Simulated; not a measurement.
Consider the redistribution: `IB1BC1` + `[NH2][Al]([Cl])[Cl]` → `NB1BC1` + `[Cl][Al]([Cl])[I]`.

Calculated with an electronic-structure code (gas phase, PBE0-D4/def2-TZVP geometries, no zero-point term in ΔE). CCSD(T)/CBS is the MP2 limit (def2-TZVPP, def2-QZVPP) plus CCSD(T) − MP2 in def2-TZVPP, frozen cores. DFT in def2-TZVPP. B3LYP here is the variant with VWN-RPA as its local correlation; programs differ in this. def2 core potentials past Kr. For I outer-core shells are correlated without core-valence functions, which leaves a few kJ/mol of doubt a bond. Each species was taken in one conformer, which may not be the lowest. Close contacts that the SMILES don't draw, and that count in the energies: H···B 1.43 Å in `IB1BC1`.

(1) Is it downhill or uphill in electronic energy at CCSD(T)/CBS, and by how much? (Estimate.)

(2) What do these levels give: r2SCAN-D4, ωB97M-V, B3LYP, CCSD/def2-SVP, HF/def2-QZVPP, MP2/def2-QZVPP? (Estimate.)

Largest T1 diagnostic among the species: 0.013.

## Answers

(1) Computed: Downhill: ΔE = -0.87 eV.

(2) The calculation gave: r2SCAN-D4 -0.92, ωB97M-V -0.94, B3LYP -0.98, CCSD/def2-SVP -1.06, HF/def2-QZVPP -1.10, MP2/def2-QZVPP -0.77 eV.

In def2-TZVPP, CCSD(T) changes the Hartree–Fock value by +0.27 eV (the triples alone add +0.03 eV) and MP2 changes it by +0.35 eV. At CCSD(T), def2-SVP lies −0.17 eV from the extrapolated value and def2-TZVPP +0.02 eV. Leaving LDA and LC-ωPBE aside and taking each functional with its dispersion term where it has one, the values, not all of them listed here, spread over 0.13 eV, from BHLYP-D4 to PBE-QIDH.

Wall-clock times of runs on species here (4 to 9 atoms): CCSD(T)/def2-SVP single point (4 runs), 1.2 to 3.2 s each; BHLYP-D4/def2-TZVPP single point (4 runs), 2.6 to 4 s each; MP2/def2-QZVPP single point (4 runs), 13 to 22 s each; PBE0-D4/def2-TZVP vibrational analysis (4 runs), 55 to 94 s each. They ran on 2 threads of Arm Neoverse V1 or Arm Neoverse V2 (where recorded). Some hosts were shared with other jobs. The program was a development build.
